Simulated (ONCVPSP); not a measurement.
# americium (Am): one change to an ONCV potential, before and after

* Element: americium (Am)
* Generator: ONCVPSP 4.0.1
* Type: optimised norm-conserving Vanderbilt (ONCV)
* Functional: PBE
* Relativity: scalar-relativistic
* Frozen core: [Xe] 4f14 5d10
* Valence charge: 17
* Reference configuration: 5f7 6s2 6p6 7s1.5 (charge +0.5)
* Partial waves: 6s+7s: rc 2.20 bohr, ncon 4, nbas 9, qcut 4.1 1/bohr, 2 projectors; 6p: rc 1.95 bohr, ncon 4, nbas 7, qcut 4.7 1/bohr, 2 projectors, debl 1.1 Ha; d scattering state at 0.05 Ha: rc 1.75 bohr, ncon 4, nbas 8, qcut 6.5 1/bohr, 2 projectors, debl 2.4 Ha; 5f: rc 1.20 bohr, ncon 4, nbas 9, qcut 8.1 1/bohr, 1 projector
* Local potential: polynomial inside 1.10 bohr (lpopt 5, dvloc0 1 Ha)
* Core correction: none

All-electron outer shells of the reference configuration (PBE, scalar-relativistic, ld1.x):

```csv
shell,level (eV),outermost node (bohr),outermost maximum (bohr)
6s,-53.85,0.73,1.26
6p,-25.89,0.83,1.52
7s,-6.37,1.65,3.35
5f,-5.53,0.41,0.96
```

Change: f: ncon 5, nbas 10.

Cutoffs: the cutoffs (Ha) at which the residual kinetic energy of the hardest occupied pseudo-wave falls to 1 and 0.1 mHa per electron; they do not see the model core or the augmentation charge, which bear on the density cutoff. Errors are all-electron minus pseudo energies relative to the spin-unpolarised reference configuration.

**Question.** Predict the effect on cutoff, ghosts and configuration errors.

**Answer.** The potential gets harder (232 Ha and 279 Ha → 276 Ha and 304 Ha); both files keep a bound ghost (d, p, s); the errors of the 4 common tests hardly move.

| quantity | base | changed |
| --- | --- | --- |
| cutoff, loose | 232 Ha | 276 Ha |
| cutoff, tight | 279 Ha | 304 Ha |
| loose cutoff by channel | s 7.4 Ha, p 17 Ha, f 232 Ha | s 7.4 Ha, p 17 Ha, f 276 Ha |
| bound ghosts | s, p, d | s, p, d |
| GHOST(+) flags under 300 eV | d at 192.4 eV | d at 192.4 eV |
| error for 5f7 6s2 6p6 7s2, meV [ΔE -2.55 eV] | +1.8 | +1.8 |
| error for 5f7 6s2 6p6 7s1, meV [ΔE 3.84 eV] | -2.9 | -2.9 |
| error for 5f7 6s2 6p6 7s0, meV [ΔE 15.72 eV] | -8.6 | -8.7 |
| error for 5f7 6s2 6p6 7s1 7p1, meV [ΔE 0.51 eV] | -0.6 | -0.6 |
| s: phases at 2.23 bohr within 0.05 rad from the reference energy up to (Ha; the scan ends near 5) | 3.9 | 3.9 |
| p: phases at 1.98 bohr within 0.05 rad from the reference energy up to (Ha; the scan ends near 5) | to the end of the scan | to the end of the scan |
| d: phases at 1.78 bohr within 0.05 rad from the reference energy up to (Ha; the scan ends near 5) | to the end of the scan | to the end of the scan |
| f: phases at 1.22 bohr within 0.05 rad from the reference energy up to (Ha; the scan ends near 5) | to the end of the scan | to the end of the scan |

 A true bound ghost makes a file unfit for plane-wave use even where its test errors are small: the radial tests pick states by their node count and pass the ghost by.

The phases are scanned on a grid, which can step over a narrow ghost, so a range of agreement may be shorter than given.

Timing: of two timed runs behind this, the shorter needed 4.6 s of wall time and the longer 4.7 s, on one thread (processor not recorded).
